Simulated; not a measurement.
The numbers below are computed, except where a source is named.
Bh2+, 105 electrons, occupied as [Rn] 5f14 6d4 7s1 (the NIST ground configuration). Level of theory: scalar-relativistic Kohn-Sham, B86b exchange with PBE correlation, spin-polarised, spherical densities, point nucleus; open shells are filled with parallel spins first (spin-orbit coupling, left out, can overturn this in heavy ions) (a radial shooting solver on a logarithmic mesh with Libxc functionals).

Local quantities along the radius. ELF = 1/(1 + alpha^2) is the electron localisation function; alpha = (tau - tau_W)/tau_unif compares the Pauli kinetic energy density with that of the uniform gas (summed over spins); 4 pi r^2 rho is in e/bohr; s = |grad rho|/(2 (3 pi^2)^(1/3) rho^(4/3)) is the reduced gradient. tau is taken from the large components.

r (bohr)	ELF	alpha	4 pi r^2 rho	s
0.001385	0.999	0.02367	73.35	0.8577
0.001893	0.999	0.03261	96.54	0.7808
0.002586	0.998	0.04818	121.9	0.7360
0.003532	0.994	0.07789	145.6	0.7214
0.004787	0.981	0.1386	161.4	0.7344
0.00654	0.926	0.2827	164.3	0.7679
0.008935	0.718	0.6261	153.3	0.7839
0.01211	0.409	1.201	140.5	0.6812
0.01654	0.351	1.359	147.1	0.4203
0.0226	0.584	0.8448	183.8	0.2837
0.03063	0.750	0.5770	218.6	0.3496
0.04185	0.636	0.7560	206.6	0.4686
0.05717	0.355	1.347	175.1	0.3784
0.0781	0.533	0.9358	199.5	0.1938
0.1058	0.692	0.6673	213.9	0.3297
0.1446	0.383	1.269	156.2	0.3964
0.1975	0.515	0.9708	157.9	0.1587
0.2677	0.698	0.6573	152.0	0.3592
0.3658	0.331	1.421	78.21	0.5000
0.4997	0.538	0.9269	65.44	0.2112
0.6772	0.606	0.8063	54.97	0.3887
0.9252	0.461	1.082	30.64	0.4933
1.264	0.515	0.9697	16.09	0.5896
1.727	0.488	1.023	7.041	0.8086
2.34	0.467	1.067	2.729	1.086
3.197	0.359	1.337	0.7675	1.958
4.368	0.085	3.275	0.1033	4.923
5.919	0.003	18.67	0.004809	17.67

On this mesh the ELF has minima near r = 0.014, 0.057, 0.17, 0.43, 0.93 bohr, which separate the shells, and maxima near 0.031 (0.75), 0.11 (0.69), 0.27 (0.70), 0.58 (0.64), 1.5 (0.52).

Self-consistent cycle (total energy in hartree, residual of the potential): 1: -41549.27675, 3e+01; 2: -41570.33930, 1e+01; 3: -41571.70969, 2e+00; 4: -41570.56481, 4e-01; 5: -41570.62415, 1e-01; 6: -41570.63432, 2e-02; 7: -41570.63618, 8e-03; 8: -41570.63614, 6e-04; 9: -41570.63615, 3e-05; 10: -41570.63615, 1e-05; 11: -41570.63615, 4e-07; 12: -41570.63615, 4e-07; 13: -41570.63615, 5e-08; 14: -41570.63615, 2e-08.

Time and hardware: the calculation behind this took 0.59 s of wall time on one thread (processor not recorded).
